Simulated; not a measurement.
Program: an electronic-structure code. Geometries: PBE0-D4/def2-TZVP. ΔE: electronic, gas phase. CCSD(T)/CBS is the MP2 limit (def2-TZVPP, def2-QZVPP) plus CCSD(T) − MP2 in def2-TZVPP, frozen cores. This one scheme is used for every species. DFT in def2-TZVPP. Each species was taken in one conformer, which may not be the lowest.

Reaction (formal hydrolysis of a B–Cl bond): `CC(C)BCl` + H₂O → `CC(C)BO` + HCl

`CC(C)BCl`:

```xyz
13

C    -0.985   -0.177    1.015
C     0.295   -0.117    0.193
C     0.147   -0.848   -1.147
B     0.925    1.291   -0.025
Cl    0.295    2.739    0.727
H    -0.864    0.298    1.990
H    -1.801    0.339    0.502
H    -1.298   -1.212    1.178
H     1.092   -0.644    0.749
H     1.078   -0.845   -1.718
H    -0.624   -0.378   -1.764
H    -0.151   -1.888   -0.988
H     1.892    1.442   -0.713
```

H₂O:

Z-matrix (Å, degrees):
```
O
H 1 0.960
H 1 0.960 2 105.1
```

`CC(C)BO`:

```xyz
14

C    -0.003    1.458    0.369
C     0.088    0.082   -0.294
C     1.342   -0.656    0.179
B    -1.194   -0.764    0.047
O    -2.063   -1.231   -0.880
H    -0.864    2.030    0.015
H     0.895    2.050    0.166
H    -0.095    1.361    1.454
H     0.165    0.229   -1.382
H     2.242   -0.068   -0.024
H     1.460   -1.625   -0.314
H     1.303   -0.837    1.257
H    -1.463   -1.038    1.187
H    -1.814   -0.992   -1.779
```

HCl:

Cartesian coordinates in Å:
```
Cl -0.007 -0.554 0.318
H 0.007 0.554 -0.318
```

**Question.** Is it downhill or uphill in electronic energy at CCSD(T)/CBS, and by how much? (Best estimate.)

**Answer.** The calculation gave: Downhill: ΔE = -8.5 kcal/mol.

**Question.** What do these levels give: BLYP-D4, revPBE, r2SCAN, MP2/def2-SVP, CCSD/def2-SVP, CCSD(T)/def2-TZVPP? (Estimate.)

**Answer.** The calculation gave: BLYP-D4 -10.0, revPBE -9.2, r2SCAN -9.4, MP2/def2-SVP -12.4, CCSD/def2-SVP -13.0, CCSD(T)/def2-TZVPP -9.7 kcal/mol.

**Question.** What do rigid-rotor, harmonic-oscillator terms from PBE0-D4/def2-TZVP frequencies (298.15 K, 1 bar) make of the CCSD(T)/CBS value? (Estimate.)

**Answer.** The program gave: ΔZPE = -0.2 kcal/mol, ΔH = -9.1 kcal/mol, ΔS = -11 J/(mol·K), ΔG = -8.3 kcal/mol. Modes under 50 cm⁻¹ make the entropy rough.

Largest T1 diagnostic among the species: 0.011.

Leaving LDA and LC-ωPBE aside and taking each functional with its dispersion term where it has one, the values, not all of them listed here, spread over 2.8 kcal/mol, from CAM-B3LYP-D4 to revPBE-D4. LDA lies −1.0 kcal/mol from PBE without D4. The D4 term adds +1.0 kcal/mol with B3LYP and +0.5 kcal/mol with PBE0; it sums over pairs of atoms, weighted by their polarisabilities, and B3LYP, whose exchange is more repulsive, gets the larger term. In def2-TZVPP, CCSD(T) changes the Hartree–Fock value by +1.1 kcal/mol (the triples alone add +0.3 kcal/mol) and MP2 changes it by +2.4 kcal/mol.

B3LYP here is the variant with VWN-RPA as its local correlation; programs differ in this.

Wall times of runs on species here (2 to 14 atoms): CCSD(T)/def2-QZVPP single point (2 runs), 0.95 to 1.4 s each on 2 threads; BLYP-D4/def2-TZVPP single point (4 runs), 0.2 to 2.5 s each on 2 to 4 threads; CAM-B3LYP-D4/def2-TZVPP single point (4 runs), 0.25 to 3.7 s each on 2 to 4 threads; LC-wPBE/def2-TZVPP single point, 3 s on 4 threads; MP2/def2-QZVPP single point (2 runs), 30 to 40 s each on 4 threads; CCSD(T)/def2-TZVPP single point (4 runs), 0.25 s to 4.3 min each on 2 to 4 threads. The processor was Arm Neoverse V1 (where recorded). Some hosts were shared, so the times are rough. The program was a development build.
